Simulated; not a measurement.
All-electron atom: Es LI in [Kr] 4d10 4f3. Method: scalar-relativistic Kohn-Sham, exchange-only LDA, spin-polarised, spherical densities, point nucleus; open shells are filled with parallel spins first (spin-orbit coupling, left out, can overturn this in heavy ions); computed with a radial shooting solver on a logarithmic mesh with Libxc functionals.

Normalised radial functions P(r) = r R(r), r in bohr:

| r | 4p down | 4d down | 4f down |
|---|---|---|---|
| 0.00189 | 0.0436 | 0.0005 | 0.0000 |
| 0.002131 | 0.0525 | 0.0007 | 0.0000 |
| 0.002403 | 0.0631 | 0.0010 | 0.0000 |
| 0.002709 | 0.0759 | 0.0013 | 0.0000 |
| 0.003055 | 0.0910 | 0.0018 | 0.0000 |
| 0.003444 | 0.1091 | 0.0024 | 0.0000 |
| 0.003883 | 0.1305 | 0.0033 | 0.0000 |
| 0.004378 | 0.1557 | 0.0045 | 0.0000 |
| 0.004897 | 0.1832 | 0.0061 | 0.0001 |
| 0.005521 | 0.2175 | 0.0082 | 0.0001 |
| 0.006225 | 0.2572 | 0.0112 | 0.0001 |
| 0.007019 | 0.3030 | 0.0152 | 0.0002 |
| 0.007914 | 0.3551 | 0.0207 | 0.0003 |
| 0.008923 | 0.4138 | 0.0280 | 0.0005 |
| 0.01006 | 0.4789 | 0.0377 | 0.0007 |
| 0.01134 | 0.5498 | 0.0506 | 0.0011 |
| 0.01279 | 0.6254 | 0.0677 | 0.0017 |
| 0.01442 | 0.7035 | 0.0901 | 0.0027 |
| 0.01626 | 0.7810 | 0.1191 | 0.0041 |
| 0.01833 | 0.8536 | 0.1566 | 0.0062 |
| 0.02067 | 0.9153 | 0.2041 | 0.0093 |
| 0.02312 | 0.9566 | 0.2593 | 0.0136 |
| 0.02607 | 0.9754 | 0.3319 | 0.0202 |
| 0.02939 | 0.9583 | 0.4199 | 0.0299 |
| 0.03314 | 0.8954 | 0.5241 | 0.0440 |
| 0.03736 | 0.7776 | 0.6442 | 0.0639 |
| 0.04212 | 0.5989 | 0.7779 | 0.0921 |
| 0.0475 | 0.3576 | 0.9201 | 0.1310 |
| 0.05355 | 0.0599 | 1.0625 | 0.1842 |
| 0.06038 | -0.2788 | 1.1924 | 0.2552 |
| 0.06808 | -0.6315 | 1.2930 | 0.3481 |
| 0.07676 | -0.9599 | 1.3437 | 0.4666 |
| 0.08654 | -1.2172 | 1.3220 | 0.6137 |
| 0.09758 | -1.3531 | 1.2064 | 0.7902 |
| 0.1091 | -1.3309 | 0.9993 | 0.9798 |
| 0.1231 | -1.1200 | 0.6654 | 1.2036 |
| 0.1387 | -0.7134 | 0.2246 | 1.4377 |
| 0.1564 | -0.1436 | -0.2950 | 1.6648 |
| 0.1764 | 0.5210 | -0.8457 | 1.8633 |
| 0.1989 | 1.1837 | -1.3648 | 2.0084 |
| 0.2242 | 1.7389 | -1.7848 | 2.0770 |
| 0.2528 | 2.0964 | -2.0472 | 2.0520 |
| 0.285 | 2.2062 | -2.1178 | 1.9275 |
| 0.3214 | 2.0721 | -1.9967 | 1.7120 |
| 0.3624 | 1.7502 | -1.7199 | 1.4287 |
| 0.4086 | 1.3296 | -1.3504 | 1.1117 |
| 0.457 | 0.9313 | -0.9860 | 0.8192 |
| 0.5152 | 0.5673 | -0.6350 | 0.5418 |
| 0.5809 | 0.3039 | -0.3638 | 0.3240 |
| 0.655 | 0.1414 | -0.1831 | 0.1728 |
| 0.7385 | 0.0562 | -0.0797 | 0.0809 |
| 0.8327 | 0.0188 | -0.0295 | 0.0328 |
| 0.9388 | 0.0052 | -0.0091 | 0.0112 |

4p down: eigenvalue -3462.5 eV, 2 radial nodes at r = 0.0547, 0.161 bohr, <r> = 0.290 bohr, 90 % of the charge inside 0.415 bohr. 4d down: eigenvalue -3041.1 eV, 1 radial node at r = 0.146 bohr, <r> = 0.291 bohr, 90 % of the charge inside 0.425 bohr. 4f down (empty): eigenvalue -2657.1 eV, 0 radial nodes, <r> = 0.269 bohr, 90 % of the charge inside 0.401 bohr.

The run behind this took 0.24 s (wall time) on one thread (processor not recorded).
